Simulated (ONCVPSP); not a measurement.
## Pseudopotential generation for Hg: ONCV, PBEsol, fully relativistic.

ONCVPSP 4.0.1 was run on this input:

```
# ATOM AND REFERENCE CONFIGURATION
# atsym  z   nc   nv     iexc    psfile
  Hg 80.00   10    4  -116133      upf
#
#   n    l    f
    1    0    2.00
    2    0    2.00
    2    1    6.00
    3    0    2.00
    3    1    6.00
    3    2   10.00
    4    0    2.00
    4    1    6.00
    4    2   10.00
    4    3   14.00
    5    0    2.00
    5    1    6.00
    5    2   10.00
    6    0    1.00
#
# PSEUDOPOTENTIAL AND OPTIMIZATION
# lmax
    2
#
#   l,   rc,      ep,       ncon, nbas, qcut
    0    1.60    0.00    4    9    7.50
    1    1.15    0.00    5    9    7.10
    2    1.55    0.00    4    8    5.30
#
# LOCAL POTENTIAL
# lloc, lpopt,  rc(5),   dvloc0
    4    5    1.05    0.00
#
# VANDERBILT-KLEINMAN-BYLANDER PROJECTORs
# l, nproj, debl
    0    2    3.70
    1    1    3.00
    2    1    1.80
#
# MODEL CORE CHARGE
# icmod, fcfact, rcfact
    3    5.75    1.55
#
# LOG DERIVATIVE ANALYSIS
# epsh1, epsh2, depsh
   -6.00    5.00    0.04
#
# OUTPUT GRID
# rlmax, drl
    6.00    0.01
#
# TEST CONFIGURATIONS
# ncnf
    4
# nvcnf
#   n    l    f
    4
    5    0    2.00
    5    1    6.00
    5    2   10.00
    6    0    2.00
#
    4
    5    0    2.00
    5    1    6.00
    5    2   10.00
    6    0    0.00
#
    4
    5    0    2.00
    5    1    6.00
    5    2    9.00
    6    0    0.00
#
    5
    5    0    2.00
    5    1    6.00
    5    2   10.00
    6    0    0.00
    6    1    2.00
#
```

Command:

```bash
oncvpspr.x < Hg.dat > Hg.out
```

Resulting log (shortened: citation, most of the input echo, consistency checks and plot data are left out):

```
ONCVPSP  (Optimized Norm-Conservinng Vanderbilt PSeudopotential)
relativistic version 4.0.1

#   n    l    f        energy (Ha)
    1    0    2.00    -3.0512378D+03
    2    0    2.00    -5.4060788D+02
    2    1    6.00    -4.4709929D+02    -5.1865109D+02
    3    0    2.00    -1.2851874D+02
    3    1    6.00    -1.0279660D+02    -1.1864399D+02
    3    2   10.00    -8.3074522D+01    -8.6470359D+01
    4    0    2.00    -2.8502550D+01
    4    1    6.00    -2.0443143D+01    -2.4273258D+01
    4    2   10.00    -1.2823759D+01    -1.3537682D+01
    4    3   14.00    -3.7803125D+00    -3.9344156D+00
    5    0    2.00    -4.6680956D+00
    5    1    6.00    -2.5989382D+00    -3.2724064D+00
    5    2   10.00    -6.6689570D-01    -7.3592127D-01
    6    0    1.00    -5.4272065D-01

Reference configufation results
  iterations    23
  all-electron total energy (Ha)   -1.96563664D+04

Begin loop to  construct optimized pseudo wave functions
and semi-local pseudopoentials for all angular momenta

Calculating optimized projector #   1

 for l=   0

    Fraction of norm inside rc  0.978810
    Optimizing pswf for qcut=   7.50 a_B^-1,  ecut=  28.13 Ha
    Residual kinetic energy error=  8.62D-06 Ha

    Energy error per electron        Cutoff
         Ha          eV             Ha
         0.01000     0.27211       14.83
         0.00100     0.02721       20.48
         0.00010     0.00272       24.35
         0.00001     0.00027       27.89

Calculating optimized projector #   2

 for l=   0

    Fraction of norm inside rc  0.117629
    Optimizing pswf for qcut=   7.50 a_B^-1,  ecut=  28.13 Ha
    Residual kinetic energy error=  2.20D-05 Ha

    Energy error per electron        Cutoff
         Ha          eV             Ha
         0.01000     0.27211       13.21
         0.00100     0.02721       20.72
         0.00010     0.00272       25.32
         0.00001     0.00027       37.81

Calculating optimized projector #   1

 for l=   1

    Fraction of norm inside rc  0.630923
    Optimizing pswf for qcut=   7.12 a_B^-1,  ecut=  25.33 Ha
    Residual kinetic energy error=  2.23D-02 Ha

    Energy error per electron        Cutoff
         Ha          eV             Ha
         0.01000     0.27211       43.46
         0.00100     0.02721      167.04
         0.00010     0.00272      198.36
         0.00001     0.00027      217.48

Calculating optimized projector #   1

 for l=   1

    Fraction of norm inside rc  0.738416
    Optimizing pswf for qcut=   7.12 a_B^-1,  ecut=  25.33 Ha
    Residual kinetic energy error=  2.51D-02 Ha

    Energy error per electron        Cutoff
         Ha          eV             Ha
         0.01000     0.27211       53.48
         0.00100     0.02721      176.58
         0.00010     0.00272      203.48
         0.00001     0.00027      224.02

Calculating optimized projector #   1

 for l=   2

    Fraction of norm inside rc  0.611278
    Optimizing pswf for qcut=   5.30 a_B^-1,  ecut=  14.07 Ha
    Residual kinetic energy error=  2.01D-02 Ha

    Energy error per electron        Cutoff
         Ha          eV             Ha
         0.01000     0.27211       16.02
         0.00100     0.02721       73.44
         0.00010     0.00272       96.27
         0.00001     0.00027      119.76

Calculating optimized projector #   1

 for l=   2

    Fraction of norm inside rc  0.650133
    Optimizing pswf for qcut=   5.30 a_B^-1,  ecut=  14.07 Ha
    Residual kinetic energy error=  2.82D-02 Ha

    Energy error per electron        Cutoff
         Ha          eV             Ha
         0.01000     0.27211       17.42
         0.00100     0.02721       81.61
         0.00010     0.00272       98.66
         0.00001     0.00027      127.49

Construct Vanderbilt / Kleinmman-Bylander projectors

B matrix Hermiticity error, ll=  0  kap= -1
   1   2    8.5941D-04

  Orthonormal projector coefficients  1.6168E+01  2.7298E+00

 Orthonormal scalar projector coefficients, l =  1
  1.0255E+01  3.7087E-02

 Orthonormal spin-orbit projector coefficients, l =  1
  1.0599E+00 -7.1773E-01

 Orthonormal scalar projector coefficients, l =  2
  7.0448E+00  7.8557E-03

 Orthonormal spin-orbit projector coefficients, l =  2
 -3.2625E-01  1.1309E-01

Model core correction analysis
  based on d2Exc/dn_idn_j

d2excae - all-electron derivatives

   -2.397189D-02   -2.022351D-02   -1.072747D-02   -1.739471D-03
   -2.022355D-02   -1.900734D-02   -1.241711D-02   -2.346208D-03
   -1.072753D-02   -1.241713D-02   -1.317975D-02   -8.191418D-03
   -1.739470D-03   -2.346138D-03   -8.190711D-03   -2.289807D-02

d2excps - pseudofunction derivatives with no core correction

   -5.464080D-02   -3.380456D-02   -1.573219D-02   -4.713196D-03
   -3.380579D-02   -3.125285D-02   -1.902544D-02   -3.646214D-03
   -1.573227D-02   -1.902560D-02   -1.914961D-02   -1.105858D-02
   -4.715267D-03   -3.645993D-03   -1.105675D-02   -3.008426D-02

rms 2nd derivative error    1.037330E-02

rmatch, rhocmatch    0.7725   21.4232

Teter function model core charge with specified parameters

d2excps - pseudofunction derivatives with core correction

   -2.344307D-02   -1.904117D-02   -1.059751D-02   -2.010954D-03
   -1.904115D-02   -2.029973D-02   -1.438574D-02   -2.722545D-03
   -1.059748D-02   -1.438571D-02   -1.685655D-02   -1.084732D-02
   -2.010906D-03   -2.722290D-03   -1.084551D-02   -2.982805D-02

rms 2nd derivative error    2.353274E-03

Pseudoatom total energy -155.433290

Diagnostic tests using Vanderbilt-Kleinman-Bylander pseudopotentials
  relativistic with J = L +/- 1/2 projectors

   l  kap   rcore       rmatch      e in        delta e    norm test   slope test

   0  -1   1.6027872   1.6514513  -4.6680956   0.0000050   1.0003005   1.0002727
   0  -1   1.6027872   1.6514513  -0.5427207   0.0000050   1.0000535   1.0000431

   1  -2   1.1534186   1.1884388  -2.5989382  -0.0000648   0.9999917   1.0000529
   1   1   1.1534186   1.1884388  -3.2724064  -0.0000191   0.9999959   1.0000042

   2  -3   1.5555572   1.6027872  -0.6668957  -0.0000115   0.9999973   1.0000323
   2   2   1.5555572   1.6027872  -0.7359213   0.0000069   1.0000034   0.9999876

Diagnostic tests using Vanderbilt-Kleinman-Bylander pseudopotentials
  relativistic with scalar and spin-orbit non-local projectors

   l  kap   rcore       rmatch      e in        delta e    norm test   slope test

   0  -1   1.6027872   1.6514513  -4.6680956   0.0000050   1.0003005   1.0002727
   0  -1   1.6027872   1.6514513  -0.5427207   0.0000050   1.0000535   1.0000431

   1  -2   1.1534186   1.1884388  -2.5989382  -0.0000648   0.9999917   1.0000529
   1   1   1.1534186   1.1884388  -3.2724064  -0.0000191   0.9999959   1.0000042

   2  -3   1.5555572   1.6027872  -0.6668957  -0.0000115   0.9999973   1.0000323
   2   2   1.5555572   1.6027872  -0.7359213   0.0000069   1.0000034   0.9999876

Ghost test for J = L + 1/2

 Testing for bound ghosts
   n   l    E NL Schr. Eq   E Basis Diag.   E Cutoff

   1   0       -4.668091       -4.668090    136.97
   2   0       -0.542716       -0.519184    136.97

   2   1       -2.599003       -2.598583    227.72

   3   2       -0.666907       -0.664858    106.70

 Testing for highly-localized positive-energy ghosts
       l    <radius>/rc     E Basis Diag.   E Cutoff

       0        0.381068        3.290523    136.97  WARNING - GHOST(+)

Ghost test for J = L - 1/2

 Testing for bound ghosts
   n   l    E NL Schr. Eq   E Basis Diag.   E Cutoff

   1   0       -4.668091       -4.668090    136.97
   2   0       -0.542716       -0.519184    136.97

   2   1       -3.272425       -3.272314    227.72

   3   2       -0.735914       -0.734503    106.70

 Testing for highly-localized positive-energy ghosts
       l    <radius>/rc     E Basis Diag.   E Cutoff

       0        0.381068        3.290523    136.97  WARNING - GHOST(+)

Test configuration 0

   n   l kap    f        eae           eps        diff
   1   0  -1  2.0000-3051.23778789
   2   0  -1  2.0000 -540.60788191
   2   1  -2  4.0000 -447.09928899
   2   1   1  2.0000 -518.65108726
   3   0  -1  2.0000 -128.51874497
   3   1  -2  4.0000 -102.79659623
   3   1   1  2.0000 -118.64398937
   3   2  -3  6.0000  -83.07452223
   3   2   2  4.0000  -86.47035910
   4   0  -1  2.0000  -28.50254989
   4   1  -2  4.0000  -20.44314286
   4   1   1  2.0000  -24.27325821
   4   2  -3  6.0000  -12.82375881
   4   2   2  4.0000  -13.53768151
   4   3  -4  8.0000   -3.78031252
   4   3   3  6.0000   -3.93441561
   5   0  -1  2.0000   -4.66809560   -4.66809058    5.02E-06
   5   1  -2  4.0000   -2.59893819   -2.59900295   -6.48E-05
   5   1   1  2.0000   -3.27240635   -3.27242550   -1.91E-05
   5   2  -3  6.0000   -0.66689570   -0.66690724   -1.15E-05
   5   2   2  4.0000   -0.73592127   -0.73591439    6.88E-06
   6   0  -1  1.0000   -0.54272065   -0.54271562    5.04E-06

    Total energies and differences
      AE_ref= -1.96563664E+04  AE_tst= -1.96563664E+04  dif=  0.00E+00
      PS_ref= -1.55433290E+02  PS_tst= -1.55433290E+02  dif=  0.00E+00
      PSP excitation error=  0.00E+00

Test configuration 1

   n   l kap    f        eae           eps        diff
   1   0  -1  2.0000-3050.90302946
   2   0  -1  2.0000 -540.27626579
   2   1  -2  4.0000 -446.76766897
   2   1   1  2.0000 -518.31921993
   3   0  -1  2.0000 -128.18666908
   3   1  -2  4.0000 -102.46450670
   3   1   1  2.0000 -118.31193174
   3   2  -3  6.0000  -82.74267464
   3   2   2  4.0000  -86.13853763
   4   0  -1  2.0000  -28.17009053
   4   1  -2  4.0000  -20.11069399
   4   1   1  2.0000  -23.94081227
   4   2  -3  6.0000  -12.49139197
   4   2   2  4.0000  -13.20531164
   4   3  -4  8.0000   -3.44789117
   4   3   3  6.0000   -3.60200113
   5   0  -1  2.0000   -4.33451102   -4.33234283    2.17E-03
   5   1  -2  4.0000   -2.26397645   -2.26389507    8.14E-05
   5   1   1  2.0000   -2.93819016   -2.93754488    6.45E-04
   5   2  -3  6.0000   -0.33730452   -0.33753891   -2.34E-04
   5   2   2  4.0000   -0.40490639   -0.40509554   -1.89E-04
   6   0  -1  2.0000   -0.25278408   -0.25262430    1.60E-04

    Total energies and differences
      AE_ref= -1.96563664E+04  AE_tst= -1.96567616E+04  dif= -3.95E-01
      PS_ref= -1.55433290E+02  PS_tst= -1.55828376E+02  dif= -3.95E-01
      PSP excitation error= -1.01E-04

Test configuration 2

   n   l kap    f        eae           eps        diff
   1   0  -1  2.0000-3051.61317098
   2   0  -1  2.0000 -540.97893126
   2   1  -2  4.0000 -447.47034705
   2   1   1  2.0000 -519.02249678
   3   0  -1  2.0000 -128.89013064
   3   1  -2  4.0000 -103.16799155
   3   1   1  2.0000 -119.01536843
   3   2  -3  6.0000  -83.44563338
   3   2   2  4.0000  -86.84144522
   4   0  -1  2.0000  -28.87423096
   4   1  -2  4.0000  -20.81477414
   4   1   1  2.0000  -24.64491917
   4   2  -3  6.0000  -13.19525654
   4   2   2  4.0000  -13.90919595
   4   3  -4  8.0000   -4.15179796
   4   3   3  6.0000   -4.30590251
   5   0  -1  2.0000   -5.04014099   -5.04342134   -3.28E-03
   5   1  -2  4.0000   -2.97177857   -2.97223337   -4.55E-04
   5   1   1  2.0000   -3.64488387   -3.64601021   -1.13E-03
   5   2  -3  6.0000   -1.03077417   -1.03062328    1.51E-04
   5   2   2  4.0000   -1.10163335   -1.10150165    1.32E-04
   6   0  -1  0.0000   -0.85839335   -0.85839335    0.00E+00

    Total energies and differences
      AE_ref= -1.96563664E+04  AE_tst= -1.96556677E+04  dif=  6.99E-01
      PS_ref= -1.55433290E+02  PS_tst= -1.54734342E+02  dif=  6.99E-01
      PSP excitation error= -1.86E-04

Test configuration 3

   n   l kap    f        eae           eps        diff
   1   0  -1  2.0000-3052.17734087
   2   0  -1  2.0000 -541.54501989
   2   1  -2  4.0000 -448.03644839
   2   1   1  2.0000 -519.58851973
   3   0  -1  2.0000 -129.45376082
   3   1  -2  4.0000 -103.73154863
   3   1   1  2.0000 -119.57913886
   3   2  -3  6.0000  -84.00969416
   3   2   2  4.0000  -87.40560112
   4   0  -1  2.0000  -29.43606275
   4   1  -2  4.0000  -21.37637463
   4   1   1  2.0000  -25.20674805
   4   2  -3  6.0000  -13.75676136
   4   2   2  4.0000  -14.47078636
   4   3  -4  8.0000   -4.71255376
   4   3   3  6.0000   -4.86674854
   5   0  -1  2.0000   -5.59123678   -5.59384087   -2.60E-03
   5   1  -2  4.0000   -3.51110414   -3.51146281   -3.59E-04
   5   1   1  2.0000   -4.19132451   -4.19201216   -6.88E-04
   5   2  -3  5.4000   -1.53092703   -1.53074437    1.83E-04
   5   2   2  3.6000   -1.60728844   -1.60704934    2.39E-04
   6   0  -1  0.0000   -1.25388472   -1.25388472    0.00E+00

    Total energies and differences
      AE_ref= -1.96563664E+04  AE_tst= -1.96543609E+04  dif=  2.01E+00
      PS_ref= -1.55433290E+02  PS_tst= -1.53427715E+02  dif=  2.01E+00
      PSP excitation error= -1.05E-05

Test configuration 4

   n   l kap    f        eae           eps        diff
   1   0  -1  2.0000-3051.05334131
   2   0  -1  2.0000 -540.42274762
   2   1  -2  4.0000 -446.91404837
   2   1   1  2.0000 -518.46583596
   3   0  -1  2.0000 -128.33409569
   3   1  -2  4.0000 -102.61193863
   3   1   1  2.0000 -118.45930008
   3   2  -3  6.0000  -82.88979790
   3   2   2  4.0000  -86.28561669
   4   0  -1  2.0000  -28.31812713
   4   1  -2  4.0000  -20.25869450
   4   1   1  2.0000  -24.08881928
   4   2  -3  6.0000  -12.63927403
   4   2   2  4.0000  -13.35320099
   4   3  -4  8.0000   -3.59584228
   4   3   3  6.0000   -3.74994556
   5   0  -1  2.0000   -4.48378288   -4.47733775    6.45E-03
   5   1  -2  4.0000   -2.41416408   -2.40708780    7.08E-03
   5   1   1  2.0000   -3.08795506   -3.08090194    7.05E-03
   5   2  -3  6.0000   -0.47857485   -0.47216641    6.41E-03
   5   2   2  4.0000   -0.54799631   -0.54145886    6.54E-03
   6   0  -1  0.0000   -0.35397920   -0.85839335   -5.04E-01
   6   1  -2  1.3333   -0.09640080   -0.09677622   -3.75E-04
   6   1   1  0.6667   -0.13259156   -0.13489969   -2.31E-03

    Total energies and differences
      AE_ref= -1.96563664E+04  AE_tst= -1.96563006E+04  dif=  6.58E-02
      PS_ref= -1.55433290E+02  PS_tst= -1.55375368E+02  dif=  5.79E-02
      PSP excitation error=  7.89E-03
```

The run took about 5.6 s on one core of a shared server CPU.
